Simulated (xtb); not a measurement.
xtb input:

```bash
xtb mol.xyz --gfn 1 --sp --chrg -1 --uhf 1
```
mol.xyz:
```
4

Cr    -0.00000000     0.00000000    -0.00000000
O     -1.11336117    -1.17073606    -0.14895301
O     -0.05768559     1.30204394    -0.96630065
O      1.17104676    -0.13130788     1.11525367
```

Task: What final total energy does it print?

Result: -16.18945 Eh (GFN1-xTB).
